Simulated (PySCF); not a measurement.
This triplet is an excited state, 1.48 eV above the relaxed singlet at the level frozen-core fic-MRCISD+Q@CASSCF(2e,2o)/cc-pVTZ.

These are PBE0-D3(BJ)/def2-TZVP in PySCF 2.14.0 values and carry that method's errors.

```python
import json, numpy as np
from pyscf import gto, dft
from fastk import lowrank_exchange
atoms = """
C      2.223363    -0.172167    -0.026805
N      1.028760    -0.149379     0.010966
C     -0.246481    -0.166898     0.236926
O     -1.225721    -0.147766    -0.653374
H     -1.779926     0.636209    -0.540810
"""
def scf(charge, spin, dm0=None):
    mol = gto.M(atom=atoms, basis='def2-tzvp', ecp={}, charge=charge, spin=spin, verbose=4, max_memory=1680)
    mf = dft.KS(mol, xc='pbe0').density_fit(auxbasis="def2-universal-jkfit")
    mf.disp = 'd3bj'
    mf.grids.level = 3
    mf.conv_tol = 1e-8
    mf.max_cycle = 60
    mf.kernel(dm0)
    if not mf.converged:
        mf = mf.newton().run(mf.mo_coeff, mf.mo_occ).undo_soscf()
    return mf
mf = scf(0, 2)
lowrank_exchange(mf)  # same exchange matrices as the stock routine, built faster for response steps
mo, _, stable, _ = mf.stability(return_status=True)
if not stable:
    mf.kernel(mf.make_rdm1(mo, mf.mo_occ))
e, occ = np.ravel(mf.mo_energy), np.ravel(mf.mo_occ)
ev = 27.211386245988
occupied, empty = np.sort(e[occ > 0]) * ev, np.sort(e[occ == 0]) * ev
print("highest occupied levels (eV):", np.round(occupied[-6:], 3))
print("lowest empty levels (eV):", np.round(empty[:6], 3))
res = dict(converged=bool(mf.converged), energy=mf.e_tot, dispersion=float(mf.get_dispersion()) if mf.do_disp() else 0.0, nlc=bool(mf.do_nlc()), nao=mf.mol.nao, cycles=mf.cycles,
           occupied=occupied[-8:].tolist(), empty=empty[:8].tolist(), dipole=mf.dip_moment().tolist(), s2=float(mf.spin_square()[0]),
           mulliken=mf.mulliken_pop(verbose=3)[1].tolist(), meta_lowdin=mf.mulliken_meta(verbose=3)[1].tolist())
res["spin_pop"] = mf.mulliken_spin_pop(verbose=3)[1].tolist()
json.dump(res, open("result.json", "w"))
```

Output (fastk is a local helper that only speeds up exchange builds; the second block of atomic charges is the meta-Löwdin one):

```
nuclear repulsion = 90.537741580697
number of shells = 48
number of NR pGTOs = 192
number of NR cGTOs = 130
basis = def2-tzvp
ecp = {}

******** <class 'pyscf.df.df_jk.DFUKS'> ********
method = DFUKS
initial guess = minao
damping factor = 0
level_shift factor = 0
DIIS = <class 'pyscf.scf.diis.CDIIS'>
diis_start_cycle = 1
diis_space = 8
diis_damp = 0
SCF conv_tol = 1e-08
SCF conv_tol_grad = None
SCF max_cycles = 60
direct_scf = False
number electrons alpha = 15  beta = 13
XC library pyscf.dft.libxc version 7.1.2
    S. Lehtola, C. Steigemann, M. J. T. Oliveira, and M. A. L. Marques,  SoftwareX 7, 1–5 (2018)
XC functionals = pbe0
    C. Adamo and V. Barone,  J. Chem. Phys. 110, 6158 (1999)
    M. Ernzerhof and G. E. Scuseria,  J. Chem. Phys. 110, 5029 (1999)
radial grids:
    Treutler-Ahlrichs [JCP 102, 346 (1995); DOI:10.1063/1.469408] (M4) radial grids

becke partition: Becke, JCP 88, 2547 (1988); DOI:10.1063/1.454033
grids dens level: 3
symmetrized grids: False
small_rho_cutoff = 0
tot grids = 66032
******** <class 'pyscf.df.df.DF'> ********
auxbasis = def2-universal-jkfit
Calc dispersion correction with DFTD3.
Parameters: xc=pbe0, version=d3bj, atm=False
init E= -207.094001814908
  alpha nocc = 15  HOMO = -0.146383566503413  LUMO = -0.0423573013719185
  beta  nocc = 13  HOMO = -0.347182677819411  LUMO = -0.209212744332305

WARN: HOMO -0.146383566503413 >= LUMO -0.209212744332305

cycle= 1 E= -206.379858051324  delta_E= 0.714  |g|= 0.401  |ddm|= 1.52
  alpha nocc = 15  HOMO = -0.235727700667795  LUMO = -0.00280016217606871
  beta  nocc = 13  HOMO = -0.264843367219942  LUMO = -0.163542930416135
  HOMO = -0.235727700668  LUMO = -0.163542930416  gap/eV = 1.96425
cycle= 2 E= -206.271397845677  delta_E= 0.108  |g|= 0.666  |ddm|= 0.68
  alpha nocc = 15  HOMO = -0.221355288577236  LUMO = -0.00647020893742933
  beta  nocc = 13  HOMO = -0.32597006962266  LUMO = -0.123782898275095
  HOMO = -0.221355288577  LUMO = -0.123782898275  gap/eV = 2.65508
cycle= 3 E= -206.449870863343  delta_E= -0.178  |g|= 0.076  |ddm|= 0.421
  alpha nocc = 15  HOMO = -0.231626261496398  LUMO = -0.00326120480626102
  beta  nocc = 13  HOMO = -0.3237432166971  LUMO = -0.124373701732083
  HOMO = -0.231626261496  LUMO = -0.124373701732  gap/eV = 2.91849
cycle= 4 E= -206.451716458274  delta_E= -0.00185  |g|= 0.0589  |ddm|= 0.0814
  alpha nocc = 15  HOMO = -0.232557582918446  LUMO = -0.000875767769628055
  beta  nocc = 13  HOMO = -0.331551093285459  LUMO = -0.117076708332561
  HOMO = -0.232557582918  LUMO = -0.117076708333  gap/eV = 3.14239
cycle= 5 E= -206.453314541467  delta_E= -0.0016  |g|= 0.0149  |ddm|= 0.0444
  alpha nocc = 15  HOMO = -0.232974491782667  LUMO = -0.000813642423441507
  beta  nocc = 13  HOMO = -0.32702027322377  LUMO = -0.1142918956537
  HOMO = -0.232974491783  LUMO = -0.114291895654  gap/eV = 3.22952
cycle= 6 E= -206.453494425363  delta_E= -0.00018  |g|= 0.00662  |ddm|= 0.0212
  alpha nocc = 15  HOMO = -0.233697584628011  LUMO = -0.000969137943176435
  beta  nocc = 13  HOMO = -0.328638514323863  LUMO = -0.113393181333034
  HOMO = -0.233697584628  LUMO = -0.113393181333  gap/eV = 3.27365
cycle= 7 E= -206.453521899191  delta_E= -2.75e-05  |g|= 0.00349  |ddm|= 0.00819
  alpha nocc = 15  HOMO = -0.234161658844592  LUMO = -0.000937940507022006
  beta  nocc = 13  HOMO = -0.328134451281201  LUMO = -0.113601555479807
  HOMO = -0.234161658845  LUMO = -0.11360155548  gap/eV = 3.28061
cycle= 8 E= -206.453529681031  delta_E= -7.78e-06  |g|= 0.000972  |ddm|= 0.00409
  alpha nocc = 15  HOMO = -0.234047556315929  LUMO = -0.000840011688655551
  beta  nocc = 13  HOMO = -0.328047421506128  LUMO = -0.113433160657078
  HOMO = -0.234047556316  LUMO = -0.113433160657  gap/eV = 3.28208
cycle= 9 E= -206.453530631256  delta_E= -9.5e-07  |g|= 0.000277  |ddm|= 0.00147
  alpha nocc = 15  HOMO = -0.234100388152822  LUMO = -0.00084524805325259
  beta  nocc = 13  HOMO = -0.328067790854274  LUMO = -0.113488012833688
  HOMO = -0.234100388153  LUMO = -0.113488012834  gap/eV = 3.28203
cycle= 10 E= -206.453530778743  delta_E= -1.47e-07  |g|= 0.000121  |ddm|= 0.000564
  alpha nocc = 15  HOMO = -0.234088205774079  LUMO = -0.000834180595436607
  beta  nocc = 13  HOMO = -0.328020652264176  LUMO = -0.113481852118671
  HOMO = -0.234088205774  LUMO = -0.113481852119  gap/eV = 3.28187
cycle= 11 E= -206.45353081066  delta_E= -3.19e-08  |g|= 4.74e-05  |ddm|= 0.000271
  alpha nocc = 15  HOMO = -0.234094921567916  LUMO = -0.000831336970193775
  beta  nocc = 13  HOMO = -0.32801455127257  LUMO = -0.113486550956516
  HOMO = -0.234094921568  LUMO = -0.113486550957  gap/eV = 3.28192
cycle= 12 E= -206.453530815775  delta_E= -5.11e-09  |g|= 4e-05  |ddm|= 0.000129
  alpha nocc = 15  HOMO = -0.234090637242915  LUMO = -0.000832144497888265
  beta  nocc = 13  HOMO = -0.328021561004565  LUMO = -0.113479301980615
  HOMO = -0.234090637243  LUMO = -0.113479301981  gap/eV = 3.28200
Extra cycle  E= -206.453530815172  delta_E= 6.03e-10  |g|= 6.61e-05  |ddm|= 6.85e-05
converged SCF energy = -206.453530815172  <S^2> = 2.0273144  2S+1 = 3.0181546
uhf_internal: lowest eigs of H = [0.23032155 0.26456406 0.28868534]
<class 'pyscf.df.df_jk.DFUKS'> wavefunction is stable in the internal stability analysis
highest occupied levels (eV): [-11.125 -10.682  -9.467  -8.926  -8.143  -6.37 ]
lowest empty levels (eV): [-3.088 -1.924 -0.53  -0.023  0.703  1.03 ]
Calc dispersion correction with DFTD3.
Parameters: xc=pbe0, version=d3bj, atm=False
Dipole moment(X, Y, Z, Debye): -3.71813,  1.44795,  0.07077
 ** Mulliken atomic charges   ( Nelec_alpha | Nelec_beta ) **
charge of  0C =     -0.21150  (     3.38754      2.82396 )
charge of  1N =      0.08311  (     3.33649      3.58040 )
charge of  2C =      0.09615  (     3.70919      2.19466 )
charge of  3O =     -0.32095  (     4.23383      4.08712 )
charge of  4H =      0.35319  (     0.33295      0.31387 )
 ** Mulliken pop alpha/beta on meta-lowdin orthogonal AOs **
 ** Mulliken atomic charges   ( Nelec_alpha | Nelec_beta ) **
charge of  0C =     -0.10666  (     3.33065      2.77602 )
charge of  1N =     -0.04249  (     3.43122      3.61126 )
charge of  2C =      0.16890  (     3.63163      2.19947 )
charge of  3O =     -0.39628  (     4.28600      4.11029 )
charge of  4H =      0.37654  (     0.32050      0.30296 )
 ** Mulliken Spin Density (per atom)  **
spin density of  0 C =      0.56359
spin density of  1 N =     -0.24391
spin density of  2 C =      1.51453
spin density of  3 O =      0.14672
spin density of  4 H =      0.01908
```

Cost: around 60 core-seconds (rough).
